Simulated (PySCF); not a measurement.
A small calculation by hand: dipole moment from atomic charges

B(H)2(OH)(NH3) (BH₆NO), SMILES BO.N (of its parts, which are bonded in the computed structure), neutral, multiplicity 1. Atoms are numbered in the order given.

```xyz
9

B     -0.4924    -0.1952     0.4393
H     -0.2598    -1.0515     1.2741
H     -1.6564    -0.1646     0.0745
O      0.1172     1.0720     0.7234
H     -0.4593     1.7980     0.4912
N      0.3337    -0.7829    -0.9000
H      0.1862    -0.1926    -1.7126
H      0.0520    -1.7315    -1.1255
H      1.3262    -0.7775    -0.6851
```
Charge 0, spin multiplicity 1.

The structure is a stationary point at PBE0-D3(BJ)/def2-TZVP.

Charges (e) from M06-2X/def2-TZVPD run with PySCF:

| atom | ESP fit | IAO |
|---|---|---|
| B1 | 0.617 | 0.029 |
| H2 | -0.226 | -0.058 |
| H3 | -0.254 | -0.067 |
| O4 | -0.768 | -0.670 |
| H5 | 0.383 | 0.354 |
| N6 | -0.903 | -0.473 |
| H7 | 0.374 | 0.291 |
| H8 | 0.373 | 0.296 |
| H9 | 0.405 | 0.299 |

The dipole moment of the full density is 4.84 D.

Q: What dipole moment does each set of point charges give, and which comes closer to that of the density?

A: 
μ = Σ q r, and 1 e Å = 4.8032 D.
ESP fit: Σ q r = (0.235, -0.301, -0.928) e Å, |μ| = 4.82 D.
IAO: Σ q r = (0.179, -0.446, -0.988) e Å, |μ| = 5.28 D.
ESP fit comes closer in size. Point charges leave out the atoms' own dipoles (lone pairs, polarised bonds); fits to the potential absorb them, partitions of the density don't.
